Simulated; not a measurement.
Cost and result up the ladder for Au(NCMe)(OH) (C₂H₄AuNO) (9 atoms). Charge 0, multiplicity 1. Geometry: PBE0-D4/def2-SVP.

```xyz
9

Au   -0.8192   -0.8628    1.9070
N    -0.0366   -0.1009    0.2786
C     0.4159    0.3421   -0.6861
C     0.9846    0.8973   -1.8951
H     2.0772    0.9724   -1.7939
H     0.5739    1.9007   -2.0800
H     0.7502    0.2507   -2.7534
O    -1.5010   -1.6149    3.5606
H    -2.4450   -1.7846    3.4622
```

The program on 2 threads of Arm Neoverse V1 on a shared host. Times are rough, and most runs start from the orbitals of an earlier one. ωB97M-V/def2-TZVP serves as the yardstick here, not as an exact answer. Binding counts from free atoms at the same level (Au doublet, N quartet, C triplet, H doublet, O triplet; other spins of the atoms weren't run), without zero-point energy or a counterpoise term.

In the def2 sets Au takes a core potential; there is no spin–orbit coupling. LC-ωPBE has ω = 0.4 bohr⁻¹. HSE06 is defined as in plane-wave codes, on full-range PBE exchange. Correlated methods freeze 4 core orbitals; core or outer-core shells of Au are correlated, in sets that lack core-valence functions.

Correlated methods converge slowly with the basis.

```tsv
level	functions	wall time	binding energy per atom (eV)	difference from ωB97M-V/def2-TZVP (eV)	remarks
HF/def2-TZVP	188	1.9 s	2.57	-1.35	–
revPBE-D4/def2-TZVP	188	2.8 s	3.96	0.04	–
PBE-D4/def2-TZVP (with forces)	188	3.4 s	4.10	0.17	–
LC-ωPBE/def2-TZVP	188	3.6 s	3.92	0.00	–
BHLYP-D4/def2-TZVP	188	3.8 s	3.72	-0.21	–
CAM-B3LYP-D4/def2-TZVP	188	4.1 s	3.94	0.02	–
HSE06-D4/def2-TZVP	188	4.4 s	3.94	0.01	–
r2SCAN-D4/def2-TZVP	188	5.5 s	3.96	0.03	–
PBE0-D4/def2-TZVP (with forces)	188	5.5 s	3.93	0.01	–
r2SCAN0-D4/def2-TZVP	188	6.5 s	3.82	-0.10	–
ωB97X-V/def2-TZVP	188	12 s	3.92	0.00	–
ωB97M-V/def2-TZVP	188	13 s	3.92	0.00	–
B97M-V/def2-TZVP	188	14 s	3.92	-0.01	–
CCSD(T)/def2-TZVP	188	3.8 min	3.80	-0.12	test for broken spin undecided
```
